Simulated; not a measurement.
Reactions of AlBrF₂, SMILES `[F][Al]([F])[Br]`.

Isolated molecules relaxed with PBE0-D4/def2-TZVP; ΔE leaves out vibrations. CBS: MP2 limit from def2 TZ/QZ plus the TZ coupled-cluster correction, frozen cores. This one scheme is used for every species. DFT in def2-TZVPP. For Br outer-core shells are correlated without core-valence functions, which leaves a few kJ/mol of doubt a bond. Scalar relativity is left out up to krypton. Each species was taken in one conformer, which may not be the lowest. Close contacts that the SMILES don't draw, and that count in the energies: Al···F 1.99 Å in `[F][Al]([F])[S][AlH2]`; F···Al 2.03 Å in `[F][Al]([F])[O]CC(F)(F)F`.

```tsv
reaction	PBE-D4 (kcal/mol)	HF/CBS(def2) (kcal/mol)	CCSD/CBS(def2) (kcal/mol)
`[F][Al]([F])[Br]` + `[AlH2][SH]` → `[F][Al]([F])[S][AlH2]` + HBr	2.7	9.5	4.7
`[F][Al]([F])[Br]` + `C=C(O)Br` → `[OH][Al]([F])[Br]` + `C=C(F)Br`	12.5	13.4	13.9
`[F][Al]([F])[Br]` + NH₃ → `[NH2][Al]([F])[F]` + HBr	14.2	15.3	14.5
`[F][Al]([F])[Br]` + `OCC(F)(F)F` → `[F][Al]([F])[O]CC(F)(F)F` + HBr	3.4	5.1	2.9
`[F][Al]([F])[Br]` + `CC(C)N` → `CC(C)[NH][Al]([F])[F]` + HBr	14.2	18.5	15.7
```

Q: Give the CCSD(T)/CBS values in the same order. (An estimate is asked.)

A: the program gave: 3.7, 13.9, 14.6, 2.4, 15.3 kcal/mol.

Largest T1 diagnostic: 0.012, for `[F][Al]([F])[O]CC(F)(F)F`.

Wall-clock times of runs on species here (2 to 15 atoms): PBE-D4/def2-TZVPP single point (13 runs), 0.55 to 14 s each on 2 to 4 threads, plus one NVIDIA H100 GPU for 2 of the runs; PBE0-D4/def2-TZVP vibrational analysis (10 runs), 3.5 s to 2.5 min each on 2 to 4 threads. They ran on various AMD EPYC and Arm Neoverse processors (where recorded). Some hosts and some GPUs were shared, so the times are rough. The program was a development build.
